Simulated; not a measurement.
Reactions of C₃H₇ClSi (`[SiH3]C1CC1Cl`).

Computed with an electronic-structure code on PBE0-D4/def2-TZVP structures; ΔE is electronic, products minus reactants. CCSD(T)/CBS adds triple-zeta CCSD(T) − MP2 to the extrapolated MP2 energy (def2 sets, frozen cores). This one scheme is used for every species, atoms too. Double bonds are as drawn, so ΔE can hold a change between cis and trans. No spin–orbit coupling; open shells (•) take unrestricted orbitals. Spin–orbit coupling would lower the free atoms: a little for C, Cl, Si. One conformer a species, not always the lowest.

| reaction | CCSD(T)/CBS(def2) (eV) |
| --- | --- |
| `[SiH3][C@H]1C[C@@H]1Cl` → `C=C([SiH3])CCl` | -0.28 |
| `[SiH3][C@H]1C[C@@H]1Cl` → `[SiH3]/C=C\CCl` | -0.25 |
| `[SiH3][C@H]1C[C@@H]1Cl` → `[SiH3]C1(Cl)CC1` | ? |
| `[SiH3][C@H]1C[C@@H]1Cl` + H₂ → `[SiH3]C1CC1` + HCl | ? |
| `[SiH3][C@H]1C[C@@H]1Cl` → `C[Si]1(Cl)CC1` | -1.95 |
| `[SiH3][C@H]1C[C@@H]1Cl` → 3 C• + Cl• + 7 H• + Si• | 45.17 |
| `[SiH3][C@H]1C[C@@H]1Cl` → `C[Si@H]1C[C@H]1Cl` | ? |
| `[SiH3][C@H]1C[C@@H]1Cl` → `[SiH3]C/C=C/Cl` | -0.30 |
| `[SiH3][C@H]1C[C@@H]1Cl` → `C[C@H]1C[Si@H]1Cl` | -1.44 |

(1) Fill in the missing values. (Estimate.)

Largest T1 diagnostic: 0.012, for Si•.

Results:

(1) Computed: `[SiH3][C@H]1C[C@@H]1Cl` → `[SiH3]C1(Cl)CC1`: 0.00 eV; `[SiH3][C@H]1C[C@@H]1Cl` + H₂ → `[SiH3]C1CC1` + HCl: -0.84 eV; `[SiH3][C@H]1C[C@@H]1Cl` → `C[Si@H]1C[C@H]1Cl`: -0.26 eV.

Wall times of runs on species here (2 to 12 atoms): PBE0-D4/def2-TZVP relaxation (11 runs), 0.15 to 91 s each; PBE0-D4/def2-TZVP vibrational analysis (5 runs), 0.15 s to 3.3 min each. They ran on 2 to 4 threads of various AMD EPYC, Arm Neoverse and Intel Xeon processors (where recorded). Some hosts were shared, and the program was a development build.
